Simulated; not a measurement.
Values are calculated unless marked as measured or tabulated.
Fm2+, configuration [Rn] 5f12. Level of theory: scalar-relativistic Kohn-Sham, r2SCAN, spin-polarised, spherical densities, finite nucleus; open shells are filled with parallel spins first (spin-orbit coupling, left out, can overturn this in heavy ions); meta-GGA in the generalised Kohn-Sham scheme; Fermi nuclear charge, rms radius 5.89 fm (estimated from 0.836 A^(1/3) + 0.57 fm) (a radial shooting solver on a logarithmic mesh with Libxc functionals).

Unscreened Slater integrals over Kohn-Sham orbitals (cm^-1). They are taken over the spin-up orbitals.

| integral | value |
|---|---|
| F0(5f,5f) | 183200 |
| F2(5f,5f) | 89872 |
| F4(5f,5f) | 58415 |
| F6(5f,5f) | 42811 |
| F0(5f,6p) | 141940 |
| F2(5f,6p) | 61066 |
| G2(5f,6p) | 39224 |
| G4(5f,6p) | 28893 |
| F0(5f,6s) | 166340 |
| G3(5f,6s) | 50625 |
| F0(6p,6p) | 124680 |
| F2(6p,6p) | 68031 |
| F0(6p,6s) | 137420 |
| G1(6p,6s) | 83537 |
| F0(6s,6s) | 157170 |

Derived for the open shells (J is the average intra-shell exchange parameter used in DFT+U). 5f: F4/F2 = 0.650, F6/F2 = 0.476, J = (286 F2 + 195 F4 + 250 F6)/6435 = 7428 cm^-1.

The run behind this took 0.3 s of wall time on one thread (processor not recorded).
